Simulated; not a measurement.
A nudged elastic band was laid between two geometries of AsH$_{2}$S (4 atoms, charge -1, multiplicity 1).

Method: RKS B3LYP-D4/def2-SVP.

```json
{
  "movable images": "7",
  "climbing image": "yes",
  "spring": "5.0 eV/Å²",
  "optimiser": "quadratic models (default)",
  "start path": "through a guess of the saddle point",
  "force threshold": "0.03 eV/Å",
  "iteration limit": "60",
  "end points": "relaxed"
}
```

Image 0:

```xyz
4
Properties=species:S:1:pos:R:3
S -1.670 0.042 0.950
As 0.109 -0.603 -0.129
H 0.248 0.386 -1.352
H 1.314 0.175 0.531
```

Image 8:

```xyz
4
Properties=species:S:1:pos:R:3
S -1.184 0.342 -0.009
As 0.594 -1.102 0.384
H -0.973 0.766 -1.294
H 1.564 -0.006 0.919
```

(1) Which bonds break or form, and what moves?

(2) What energy profile does the band end with?

(3) What is the geometry of the highest image?

(4) What are the harmonic wavenumbers there?

Answers

(1) Bonds broken: As2–H3. Bonds formed: S1–H3.

(2) The run converged. The highest image is number 4 of 0 to 8, 1.29 eV above the first end and 0.97 eV above the last; the last end lies 0.33 eV above the first. A vibrational analysis at the climbing image gives one clearly imaginary mode, 945i cm⁻¹: a first-order saddle point. The orbitals stay closed-shell, which can raise the energy where a bond breaks towards radicals; this wasn't checked here. Limits of this set-up: an anion without diffuse functions, the dipole of an ion depends on the origin.

```csv
image,path coordinate (Å),energy (eV),As2–H3 (Å),S1–H3 (Å)
0,0.00,0.00,1.58,3.02
1,0.28,0.15,1.54,2.72
2,0.56,0.59,1.51,2.40
3,0.84,1.08,1.53,2.08
4,1.12,1.29,1.63,1.75
5,1.44,1.03,1.96,1.43
6,1.76,0.70,2.36,1.35
7,2.09,0.42,2.72,1.35
8,2.41,0.33,2.96,1.37
```

(3) 
```xyz
4
Properties=species:S:1:pos:R:3
S -1.579 0.303 0.397
As 0.474 -0.824 -0.131
H -0.362 0.381 -0.852
H 1.467 0.139 0.586
```

(4) 945i, 325, 670, 786, 1728, 1987 cm⁻¹.

The run took 80 s on 1 thread of Arm Neoverse V1 (shared host), peak memory 0.12 GiB.
